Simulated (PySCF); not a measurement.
Vertical excitation energies

Compound: C₃H₁₁NOSi₃.
Cartesian coordinates in Å at the PBE0-D3(BJ)/def2-SVP level; atoms count from 1:
```xyz
19
C3H11NOSi3 angstrom
C     -0.3614    2.1950    2.0601
C     -0.6617    1.5985    1.0422
Si    -1.1232    0.6539   -0.4675
N     -0.5556   -1.0010   -0.3550
Si    -1.6770   -2.3424   -0.4736
Si     1.1424   -1.2344   -0.0419
O      1.8300    0.2111   -0.4880
C      2.7599    0.9692    0.2357
H     -0.0998    2.7272    2.9576
H     -2.6143    0.5804   -0.5316
H     -0.6224    1.3781   -1.6654
H     -0.9072   -3.5950   -0.2035
H     -2.7770   -2.2194    0.5292
H     -2.2925   -2.4356   -1.8327
H      1.6579   -2.3658   -0.8650
H      1.4516   -1.4909    1.3996
H      2.8264    1.9679   -0.2209
H      3.7654    0.5136    0.2108
H      2.4563    1.0960    1.2896
```

Computed, not measured: TDDFT CAM-B3LYP/def2-SVPD, vertical, gas phase, core orbitals frozen in the response (PySCF).

Problem. List the vertical singlet excitations with oscillator strengths and describe the spectrum.

Solution. 

| state | E (eV) | ν̃ (cm⁻¹) | f | \|μ\| (D) | main configurations (H = HOMO, L = LUMO) |
| --- | --- | --- | --- | --- | --- |
| S1 | 5.92 | 47720 | 0.0002 | 0.09 | H-1→L (57%), H-1→L+4 (8%) |
| S2 | 6.20 | 50050 | 0.0026 | 0.33 | H-1→L+1 (27%), H-2→L (23%), H→L (20%) |
| S3 | 6.27 | 50600 | 0.0006 | 0.15 | H-2→L+1 (45%), H-2→L+3 (12%), H-1→L (11%) |
| S4 | 6.48 | 52260 | 0.0042 | 0.41 | H→L (64%), H-2→L (12%) |
| S5 | 7.01 | 56520 | 0.0060 | 0.48 | H→L+2 (67%), H→L+3 (9%) |
| S6 | 7.19 | 58010 | 0.030 | 1.06 | H→L+1 (73%) |
| S7 | 7.53 | 60730 | 0.015 | 0.72 | H→L+3 (42%), H→L+4 (20%) |
| S8 | 7.58 | 61170 | 0.0075 | 0.51 | H-3→L+2 (40%), H-3→L (17%), H→L+4 (8%) |
| S9 | 7.71 | 62170 | 0.027 | 0.96 | H→L+4 (42%), H→L+3 (35%) |
| S10 | 7.82 | 63060 | 0.018 | 0.78 | H-3→L (41%), H-3→L+2 (18%) |

Triplets, Tamm–Dancoff:

```json
{"state": "T1", "E (eV)": "4.90", "λ (nm)": "253.1", "main configurations (H = HOMO, L = LUMO)": "H-2→L (28%), H-1→L+1 (25%)"}
{"state": "T2", "E (eV)": "5.35", "λ (nm)": "231.7", "main configurations (H = HOMO, L = LUMO)": "H-1→L (42%), H-2→L+1 (17%)"}
{"state": "T3", "E (eV)": "5.37", "λ (nm)": "230.8", "main configurations (H = HOMO, L = LUMO)": "H-1→L+1 (36%), H-2→L (21%), H-1→L+3 (9%)"}
{"state": "T4", "E (eV)": "6.01", "λ (nm)": "206.2", "main configurations (H = HOMO, L = LUMO)": "H-2→L+1 (34%), H-1→L (20%), H-2→L+3 (9%)"}
```

The lowest singlet comes at 210 nm (571 kJ/mol) in the ultraviolet; it is dark (f under 0.0005); its leading configuration is HOMO-1→LUMO (57%). The most intense listed level is S6 at 7.19 eV (172 nm, f = 0.030), 1.28 eV above S1. Löwdin shares by element: HOMO nitrogen 45%, silicon 23% (atoms not listed hold the other 32%); LUMO carbon 35% or more, silicon 25% or more (atoms not listed hold the other 40%). The listed states span 1.90 eV, and the widest gap between neighbours is 0.53 eV (S4 to S5). The oscillator strengths of these states sum to 0.111; summed over the whole spectrum of an exact calculation they would give the number of electrons, 86 (Thomas–Reiche–Kuhn). Orbital energies (eV): HOMO-3 -9.81, HOMO-2 -9.76, HOMO-1 -9.59, HOMO -8.93, LUMO 0.61, LUMO+1 1.01, LUMO+2 1.14. The vertical ionisation energy (ΔSCF) is 9.43 eV, 1.61 eV above S10. Only the lowest 10 singlets were computed, as vertical energies without vibronic structure.

Time: 15 min; peak memory 1.4 GiB. Hardware: Arm Neoverse N1, one thread (shared host).

One conformer stands for the species.
